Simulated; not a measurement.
`[NH2][GeH]1[CH2][S]1` + SiH₄ → `[SiH3][GeH]1[CH2][S]1` + NH₃  (formal exchange of groups at a Ge–N bond)

Calculated with an electronic-structure code (gas phase, PBE0-D4/def2-TZVP geometries, no zero-point term in ΔE). CBS: MP2 limit from def2 TZ/QZ plus the TZ coupled-cluster correction, frozen cores. This one scheme is used for every species. Functionals use def2-TZVPP. B3LYP here is the variant with VWN-RPA as its local correlation; programs differ in this. For Ge outer-core shells are correlated without core-valence functions, which leaves a few kJ/mol of doubt a bond. Scalar relativity is left out up to krypton. Each species was taken in one conformer, which may not be the lowest.

Q: Is it downhill or uphill in electronic energy at CCSD(T)/CBS, and by how much? (Best estimate.)

A: Computed: Downhill: ΔE = -5.5 kcal/mol.

Q: What do these levels give: r2SCAN-D4, B3LYP-D4, ωB97X-V, r2SCAN, SCS-MP2/def2-TZVPP, CCSD/CBS(def2)? (Estimate.)

A: the program gave: r2SCAN-D4 -5.8, B3LYP-D4 -5.3, ωB97X-V -3.9, r2SCAN -5.6, SCS-MP2/def2-TZVPP -2.8, CCSD/CBS(def2) -5.1 kcal/mol.

Largest T1 diagnostic among the species: 0.013.

In def2-TZVPP, CCSD(T) changes the Hartree–Fock value by −3.9 kcal/mol (the triples alone add −0.4 kcal/mol) and MP2 changes it by −3.7 kcal/mol. The D4 term adds −0.8 kcal/mol with B3LYP and −0.5 kcal/mol with PBE0; it sums over pairs of atoms, weighted by their polarisabilities, and B3LYP, whose exchange is more repulsive, gets the larger term.

Wall-clock times of runs on species here (4 to 10 atoms): PBE0-D4/def2-TZVPP single point (4 runs), 0.45 to 3.3 s each; CCSD(T)/def2-TZVPP single point (4 runs), 1 s to 2.2 min each. They ran on 2 to 4 threads of various AMD EPYC and Arm Neoverse processors (where recorded). Some hosts were shared, and the program was a development build.
